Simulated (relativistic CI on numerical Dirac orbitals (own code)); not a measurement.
# Calculated levels, U VIII

These numbers are calculated, not measured: Dirac-Coulomb-Breit CI, separate exchange-only KLI orbitals for each configuration, QED by a radiative potential, unscaled Slater integrals (own radial code, finite nucleus).

Configuration list (outside the closed core [Xe] 4f14 5d10): 6s2 6p5, 6s2 6p4 5f, 6s 6p6, 6s2 6p4 6d, 6s2 6p3 5f 6d, 6s2 6p4 6f, 6s 6p5 6d, 6s2 6p4 7s, 6s2 6p3 5f 7s, 6s 6p5 5f, 6s 6p4 5f2, 6s2 6p4 6g, 6s2 6p4 7p. Double excitations out of closed p, d and f shells are left out; levels of such configurations are missing from the list, as are those of other unlisted configurations, and high levels can miss mixing partners.

The lowest level is 6s2 6p5 2P°_3/2, with 98 % of that term; Hund's rules for 6s2 6p5 give 2P° with J = 3/2, in agreement.

```csv
No.,Configuration,Term,J,E (cm⁻¹),%,Next component (%),Landé g,jj configuration (%)
1,6s2 6p5,2P°,3/2,0.0,98,2 6s2 6p4 5f 2P°,1.333,6p3/2^3 (98)
2,6s2 6p5,2P°,1/2,82915.1,42,30 6s2 6p4 5f 4D°,0.461,6p3/2^2 5f5/2 (56)
3,6s2 6p4 5f,4F°,5/2,83790.5,49,34 2F°,1.010,6p3/2^2 5f5/2 (98)
4,6s2 6p4 5f,4F°,7/2,86239.4,58,16 2F°,1.167,6p3/2^2 5f5/2 (74)
5,6s2 6p4 5f,2D°,3/2,87558.6,39,31 4F°,0.793,6p3/2^2 5f5/2 (94)
6,6s2 6p4 5f,4F°,9/2,91106.4,38,35 4G°,1.196,6p3/2^2 5f5/2 (56)
7,6s2 6p4 5f,2G°,9/2,95522.4,57,22 2H°,1.109,6p3/2^2 5f7/2 (55)
8,6s2 6p4 5f,4G°,11/2,97579.1,70,30 2H°,1.218,6p3/2^2 5f7/2 (100)
9,6s2 6p4 5f,2D°,3/2,104446.4,37,33 2P°,1.089,6p3/2^2 5f7/2 (93)
10,6s2 6p5,2P°,1/2,104613.1,54,39 6s2 6p4 5f 4D°,0.403,6p1/2 6p3/2^4 (54)
11,6s2 6p4 5f,2F°,5/2,104701.8,45,31 4D°,1.073,6p3/2^2 5f7/2 (64)
12,6s2 6p4 5f,2F°,7/2,109086.8,54,26 2G°,1.088,6p3/2^2 5f7/2 (76)
13,6s2 6p4 5f,2F°,5/2,118583.0,42,28 2D°,0.879,6p3/2^2 5f5/2 (64)
14,6s2 6p4 5f,2F°,7/2,122312.5,52,22 4D°,1.154,6p3/2^2 5f7/2 (96)
15,6s2 6p4 5f,4F°,3/2,170560.5,67,24 2D°,0.560,6p1/2 6p3/2^3 5f5/2 (97)
16,6s2 6p4 5f,4F°,5/2,180302.0,33,19 4G°,0.994,6p1/2 6p3/2^3 5f5/2 (74)
17,6s2 6p4 5f,4G°,9/2,183367.5,45,37 4F°,1.218,6p1/2 6p3/2^3 5f7/2 (98)
18,6s2 6p4 5f,4G°,7/2,185423.2,52,27 2F°,1.026,6p1/2 6p3/2^3 5f5/2 (98)
19,6s2 6p4 5f,2H°,9/2,187769.1,63,27 2G°,0.991,6p1/2 6p3/2^3 5f5/2 (99)
20,6s2 6p4 5f,2P°,1/2,192056.0,66,30 4D°,0.462,6p1/2 6p3/2^3 5f5/2 (96)
21,6s2 6p4 5f,2P°,3/2,192513.2,53,33 4D°,1.216,6p1/2 6p3/2^3 5f5/2 (58)
22,6s2 6p4 5f,2D°,5/2,193040.6,58,22 4D°,1.151,6p1/2 6p3/2^3 5f7/2 (91)
23,6s2 6p4 5f,2G°,7/2,194033.1,44,40 4D°,1.144,6p1/2 6p3/2^3 5f7/2 (98)
24,6s2 6p4 5f,2H°,11/2,195008.1,70,30 4G°,1.145,6p1/2 6p3/2^3 5f7/2 (100)
25,6s2 6p4 5f,2D°,5/2,199341.8,54,18 4G°,1.072,6p1/2 6p3/2^3 5f5/2 (62)
26,6s2 6p4 5f,2G°,7/2,200097.9,44,38 2F°,1.054,6p1/2 6p3/2^3 5f5/2 (87)
27,6s2 6p4 5f,2F°,7/2,203275.3,61,29 2G°,1.084,6p1/2 6p3/2^3 5f7/2 (86)
28,6s2 6p4 6d,4D,3/2,208460.4,39,28 2D,1.187,6p3/2^2 6d3/2 (96)
29,6s2 6p4 5f,2G°,9/2,208626.9,83,11 4G°,1.121,6p1/2 6p3/2^3 5f7/2 (98)
30,6s2 6p4 5f,2F°,5/2,209515.0,90,6 2D°,0.885,6p1/2 6p3/2^3 5f5/2 (51)
```

Energies count from the lowest computed level; ° marks odd parity. Filled j subshells are mostly left out of the jj labels.

The mean weight of the leading LS term, summed over parents, in these 30 levels is 55 %, and that of the leading jj configuration (from the same eigenvectors) 82 %, so jj coupling describes them better and the LS labels are nominal.

At this charge configurations can still be misplaced by up to about 7 % of their energy. Levels and lines within the n = 5 or 6 shells can be off by up to 10 % or somewhat more, and those that change n by about 2 %, since core polarisation is missing. Levels that differ in their count of f electrons can be misplaced by several ten thousand cm⁻¹, since the correlation energy of f electrons is missing or only estimated; rates across such gaps can be off by orders of magnitude.

LS names give the leading component of a level, which can be under half, so a name can repeat, a term be missing and a line seem to break the LS rules.

The calculation behind this took 2.2 s of wall time on one thread of AMD EPYC 7R43 (Zen 3). The host was shared, so the time is rough.
